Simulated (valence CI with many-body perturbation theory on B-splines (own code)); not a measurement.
**Forbidden lines of Lr98+**

Computed by relativistic CI+MBPT: three valence electrons over a frozen Dirac-Fock core [He], a basis of 11 s, 11 p, 9 d, 7 f, 5 g, 2 h, 1 i functions for each j, with the one-electron correlation potential Σ1 (screened to all orders), the two-electron term Σ2, the three-electron term Σ3, Breit, model QED; selected single and double excitations, second order for the rest (own B-spline code, finite nucleus).

The last digits are not significant, and no measured levels were compared; by estimate large intervals hold to a few tenths of a per cent, small ones and those within an open d or f shell to about a per cent.

Lines 1 to 34 of 34 in falling wavelength, among levels below 33951 eV, chosen from the decays that carry over 1 % of a level's rate. Wavelengths and rates use the calculated energies. Electric multipoles are in the length gauge, E1 and E2 with the static RPA response of the core. S is in atomic units (e²a₀⁴ for E2 and M2, e²a₀⁶ for E3), for M1 in squared Bohr magnetons. Weak lines are less certain than strong ones. Lines between different terms over intervals too small for the method are left out, as are lines whose strength nearly cancels. The highest levels of a list are the least certain.

Levels are named by their leading jj configuration (3d3/2^4 stands for four electrons in 3d with j = 3/2), which in mixed levels can hold well under half, so a name can repeat and another be missing. Letters in brackets count levels of one name in rising energy.

| λ vac (Å) | Upper | Lower | Type | A (s⁻¹) | S (a.u.) |
| --- | --- | --- | --- | --- | --- |
| 1.747 | (2s 2p1/2 2p3/2) J=3/2 [a] | (2s 2p1/2^2) J=1/2 | M1 | 1.74e+12 | 1.37e+00 |
| 1.738 | (2s 2p1/2 2p3/2) J=5/2 | (2s 2p1/2^2) J=1/2 | E2 | 4.72e+10 | 4.00e-06 |
| 1.715 | (2s 2p3/2^2) J=5/2 | (2s 2p1/2 2p3/2) J=5/2 | M1 | 1.44e+12 | 1.62e+00 |
| 1.711 | (2s^2 2p3/2) J=3/2 | (2s^2 2p1/2) J=1/2 | M1 | 1.52e+12 | 1.13e+00 |
| 1.711 | (2s^2 2p3/2) J=3/2 | (2s^2 2p1/2) J=1/2 | E2 | 6.17e+10 | 3.23e-06 |
| 1.706 | (2s 2p3/2^2) J=5/2 | (2s 2p1/2 2p3/2) J=3/2 [a] | M1 | 1.10e+12 | 1.22e+00 |
| 1.626 | (2s 2p1/2 2p3/2) J=5/2 | (2s^2 2p1/2) J=1/2 | M2 | 1.05e+10 | 6.36e-07 |
| 0.7210 | (2s 2p1/2 3p1/2) J=1/2 [a] | (2s 2p1/2 2p3/2) J=3/2 [a] | E2 | 1.57e+13 | 5.45e-06 |
| 0.7190 | (2s^2 3p1/2) J=1/2 | (2s^2 2p3/2) J=3/2 | E2 | 2.01e+13 | 6.91e-06 |
| 0.7190 | (2s^2 3p1/2) J=1/2 | (2s^2 2p3/2) J=3/2 | M1 | 2.16e+12 | 5.96e-02 |
| 0.7189 | (2s 2p3/2 3p1/2) J=3/2 [a] | (2s 2p3/2^2) J=5/2 | E2 | 9.59e+12 | 6.58e-06 |
| 0.6447 | (2s 2p1/2 3p3/2) J=5/2 | (2s 2p1/2 2p3/2) J=3/2 [b] | E2 | 2.97e+12 | 1.77e-06 |
| 0.6404 | (2s 2p1/2 3p3/2) J=5/2 | (2s 2p1/2 2p3/2) J=5/2 | E2 | 6.44e+12 | 3.72e-06 |
| 0.6403 | (2s 2p1/2 3p3/2) J=3/2 [a] | (2s 2p1/2 2p3/2) J=3/2 [a] | E2 | 8.45e+12 | 3.25e-06 |
| 0.6396 | (2s^2 3p3/2) J=3/2 | (2s^2 2p3/2) J=3/2 | E2 | 1.16e+13 | 4.43e-06 |
| 0.6391 | (2s 2p1/2 3p3/2) J=5/2 | (2s 2p1/2 2p3/2) J=3/2 [a] | E2 | 1.23e+12 | 7.04e-07 |
| 0.4724 | (2s 2p1/2 4p3/2) J=5/2 | (2s 2p1/2 2p3/2) J=5/2 | E2 | 2.64e+12 | 3.33e-07 |
| 0.4719 | (2s^2 4p3/2) J=3/2 | (2s^2 2p3/2) J=3/2 | E2 | 4.84e+12 | 4.04e-07 |
| 0.4686 | (2s 2p1/2 3p3/2) J=3/2 [a] | (2s 2p1/2^2) J=1/2 | E2 | 5.61e+12 | 4.53e-07 |
| 0.4680 | (2s 2p1/2 3p3/2) J=5/2 | (2s 2p1/2^2) J=1/2 | E2 | 1.14e+13 | 1.37e-06 |
| 0.4658 | (2s^2 4f7/2) J=7/2 | (2s^2 2p3/2) J=3/2 | E2 | 5.33e+13 | 8.34e-06 |
| 0.4656 | (2s^2 3p3/2) J=3/2 | (2s^2 2p1/2) J=1/2 | E2 | 1.50e+13 | 1.17e-06 |
| 0.4656 | (2s^2 3p3/2) J=3/2 | (2s^2 2p1/2) J=1/2 | M1 | 1.24e+12 | 1.86e-02 |
| 0.4589 | (2s 2p1/2 3d3/2) J=3/2 [a] | (2s^2 2p1/2) J=1/2 | E2 | 2.72e+13 | 1.98e-06 |
| 0.4583 | (2s 2p1/2 3d3/2) J=5/2 | (2s^2 2p1/2) J=1/2 | E2 | 8.26e+13 | 8.94e-06 |
| 0.4579 | (2p1/2^2 3d3/2) J=3/2 | (2s 2p1/2^2) J=1/2 | E2 | 1.10e+14 | 7.91e-06 |
| 0.4509 | (2p1/2^2 3p3/2) J=3/2 | (2s^2 2p1/2) J=1/2 | E2 | 1.58e+13 | 1.05e-06 |
| 0.4499 | (2s 2p1/2 3d5/2) J=5/2 [b] | (2s^2 2p1/2) J=1/2 | E2 | 1.14e+14 | 1.13e-05 |
| 0.4498 | (2p1/2^2 3d5/2) J=5/2 | (2s 2p1/2^2) J=1/2 | E2 | 1.10e+14 | 1.09e-05 |
| 0.4497 | (2s 2p1/2 3d5/2) J=3/2 | (2s^2 2p1/2) J=1/2 | E2 | 1.25e+14 | 8.22e-06 |
| 0.3714 | (2s 2p1/2 4p3/2) J=5/2 | (2s 2p1/2^2) J=1/2 | E2 | 5.56e+12 | 2.11e-07 |
| 0.3699 | (2s^2 4p3/2) J=3/2 | (2s^2 2p1/2) J=1/2 | E2 | 6.89e+12 | 1.71e-07 |
| 0.3671 | (2s^2 4f5/2) J=5/2 | (2s^2 2p1/2) J=1/2 | E2 | 3.87e+13 | 1.38e-06 |
| 0.3658 | (2s 2p1/2 4d3/2) J=5/2 | (2s^2 2p1/2) J=1/2 | E2 | 1.89e+13 | 6.64e-07 |

Timing: the run behind this took 1.8 min of wall time on one thread of Arm Neoverse V1. The host was shared with other jobs, which can slow a run.
